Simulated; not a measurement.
Two members of one family (Series InX3), computed with an electronic-structure code in the gas phase; def2 core potentials for In, no spin–orbit coupling. The two geometries come from different levels. Binding counts from free atoms in the multiplicity of their measured ground term, without zero-point energy. The structures are stationary points that may keep the symmetry of their start.

First: In(NH2)3 (singlet, charge 0, PBE-D4/def2-SVP geometry).

Cartesian coordinates in Å:
```
In 0.024 0.006 -0.004
N 0.741 -1.349 1.392
H 0.508 -2.324 1.161
H 0.371 -1.183 2.338
N -0.068 2.009 0.518
H -0.711 2.548 -0.077
H -0.382 2.156 1.486
N 0.133 -0.492 -2.012
H -0.144 -1.466 -2.199
H -0.470 0.095 -2.603
```

| level | HOMO (eV) | LUMO (eV) | gap (eV) | binding per atom (eV) |
| --- | --- | --- | --- | --- |
| PBE-D4/def2-SVP | -5.13 | -1.66 | 3.47 | 3.19 |
| PBE-D4/def2-TZVP | -5.52 | -1.95 | 3.57 | 3.23 |
| r2SCAN-D4/def2-TZVP | -5.80 | -1.74 | 4.06 | 3.12 |
| PBE0-D4/def2-SVP | -6.56 | -0.92 | 5.64 | 3.08 |
| PBE0-D4/def2-TZVP | -6.88 | -1.18 | 5.70 | 3.12 |

Second: InMe3 (singlet, charge 0, r2SCAN-D4/def2-SVP geometry).

Cartesian coordinates in Å:
```
In -0.0030 0.0023 0.0046
C 1.2399 -1.4471 1.0568
H 2.1847 -1.0074 1.4096
H 1.4725 -2.2918 0.3893
H 0.6936 -1.8553 1.9228
C -1.9757 -0.5770 -0.7173
H -2.0043 -0.5097 -1.8175
H -2.7401 0.1148 -0.3286
H -2.2428 -1.6024 -0.4221
C 0.7328 2.0260 -0.3337
H -0.0095 2.6612 -0.8381
H 1.6458 1.9922 -0.9516
H 1.0062 2.4942 0.6259
```

Problem. Estimate the same table for the second.

Solution. 
```json
{"level": "PBE-D4/def2-SVP", "HOMO (eV)": "-5.77", "LUMO (eV)": "-1.52", "gap (eV)": "4.26", "binding per atom (eV)": "3.61"}
{"level": "PBE-D4/def2-TZVP", "HOMO (eV)": "-5.87", "LUMO (eV)": "-1.60", "gap (eV)": "4.26", "binding per atom (eV)": "3.61"}
{"level": "r2SCAN-D4/def2-TZVP", "HOMO (eV)": "-6.08", "LUMO (eV)": "-1.32", "gap (eV)": "4.76", "binding per atom (eV)": "3.58"}
{"level": "PBE0-D4/def2-SVP", "HOMO (eV)": "-6.96", "LUMO (eV)": "-0.80", "gap (eV)": "6.16", "binding per atom (eV)": "3.59"}
{"level": "PBE0-D4/def2-TZVP", "HOMO (eV)": "-7.00", "LUMO (eV)": "-0.87", "gap (eV)": "6.13", "binding per atom (eV)": "3.58"}
```

Wall time of the runs: PBE-D4/def2-SVP single point (2 runs, 10 to 13 atoms), 0.75 to 1.2 s each; PBE0-D4/def2-SVP single point (2 runs, 10 to 13 atoms), 1.1 to 1.4 s each; PBE-D4/def2-TZVP single point (2 runs, 10 to 13 atoms), 1.5 to 3 s each; PBE-D4/def2-SVP relaxation (10 atoms), 4.2 s; r2SCAN-D4/def2-SVP relaxation (13 atoms), 9.5 s; PBE0-D4/def2-TZVP single point (6 runs, 10 to 13 atoms), 1.9 to 15 s each; r2SCAN-D4/def2-TZVP single point (4 runs, 10 to 13 atoms), 2.9 to 18 s each. They ran on 4 threads of AMD EPYC 7R43 or Arm Neoverse V2. This isn't a like-for-like benchmark. The hosts were shared, and the program was a development build.
